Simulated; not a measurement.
The numbers below are computed, except where a source is named.
Yb V, 66 electrons, occupied as [Xe] 4f12.

Code: a radial shooting solver on a logarithmic mesh with Libxc functionals. Model: Dirac Kohn-Sham, PBEsol, spin-unpolarised, spherical densities, finite nucleus; open shells fill j = l - 1/2 first; Fermi nuclear charge, rms radius 5.3108 fm.

Energy parts (eV):
part                      energy
total                 -382771.32
kinetic                425106.01
electron-nucleus      -946967.03
Hartree                146933.56
exchange-correlation    -7843.86

Orbitals (lengths in bohr, moments of r in powers of bohr; <r^-3> diverges for s and p1/2; r(90%) holds 90 % of the orbital's charge):
| orbital | occ. | eigenvalue (eV) | <r^2> | <r^-3> | <r^4> | r(90%) | small-component weight |
|---|---|---|---|---|---|---|---|
| 1s1/2 | 2 | -61181.30 | 0.0005303 | - | 7.568e-07 | 0.0357 | 6.89e-02 |
| 2s1/2 | 2 | -10406.84 | 0.008158 | - | 0.0001158 | 0.129 | 1.55e-02 |
| 2p1/2 | 2 | -9931.000 | 0.005863 | - | 0.00007045 | 0.114 | 1.55e-02 |
| 2p3/2 | 4 | -8884.741 | 0.007075 | 13460 | 0.00009817 | 0.124 | 1.42e-02 |
| 3s1/2 | 2 | -2390.087 | 0.05365 | - | 0.004352 | 0.318 | 5.02e-03 |
| 3p1/2 | 2 | -2179.681 | 0.04949 | - | 0.003881 | 0.310 | 4.97e-03 |
| 3p3/2 | 4 | -1957.692 | 0.05624 | 2972 | 0.004967 | 0.329 | 4.58e-03 |
| 3d3/2 | 4 | -1598.696 | 0.04404 | 509.0 | 0.003448 | 0.302 | 4.47e-03 |
| 3d5/2 | 6 | -1550.191 | 0.04591 | 441.0 | 0.003719 | 0.307 | 4.36e-03 |
| 4s1/2 | 2 | -515.3058 | 0.2681 | - | 0.1046 | 0.700 | 1.63e-03 |
| 4p1/2 | 2 | -430.0669 | 0.2787 | - | 0.1162 | 0.720 | 1.55e-03 |
| 4p3/2 | 4 | -379.4379 | 0.3157 | 678.2 | 0.1491 | 0.766 | 1.40e-03 |
| 4d3/2 | 4 | -238.9541 | 0.3515 | 100.4 | 0.2008 | 0.827 | 1.22e-03 |
| 4d5/2 | 6 | -229.6797 | 0.3658 | 85.34 | 0.2176 | 0.843 | 1.18e-03 |
| 4f5/2 | 6 | -57.8867 | 0.6090 | 14.06 | 0.9079 | 1.17 | 7.77e-04 |
| 4f7/2 | 6 | -56.4104 | 0.6287 | 13.45 | 0.9725 | 1.19 | 7.60e-04 |
| 5s1/2 | 2 | -103.3951 | 1.518 | - | 3.363 | 1.67 | 3.56e-04 |
| 5p1/2 | 2 | -78.8036 | 1.847 | - | 5.122 | 1.86 | 2.93e-04 |
| 5p3/2 | 4 | -71.5091 | 2.112 | 96.83 | 6.683 | 1.99 | 2.58e-04 |
| 5d3/2 | 0 | -38.8776 | 3.754 | 8.442 | 22.46 | 2.71 | 1.45e-04 |
| 5d5/2 | 0 | -38.1109 | 3.898 | 7.160 | 24.14 | 2.75 | 1.40e-04 |
| 6s1/2 | 0 | -34.1100 | 7.824 | - | 85.44 | 3.74 | 8.42e-05 |
| 6p1/2 | 0 | -27.6433 | 10.01 | - | 140.6 | 4.24 | 6.88e-05 |
| 6p3/2 | 0 | -26.1910 | 11.03 | 19.87 | 170.0 | 4.44 | 6.41e-05 |

The highest occupied level is 4f7/2 at -56.410 eV. Summed over all electrons, <r^2> = 29.50 bohr^2, which gives a Langevin (diamagnetic) susceptibility term of -23.4 x 10^-6 cm^3/mol. The density falls to 0.001 e/bohr^3 at r = 2.93 bohr. The electron density at the nucleus is 1.025e+06 e/bohr^3.

Time and hardware: the calculation behind this took 0.17 s on one thread (processor not recorded).
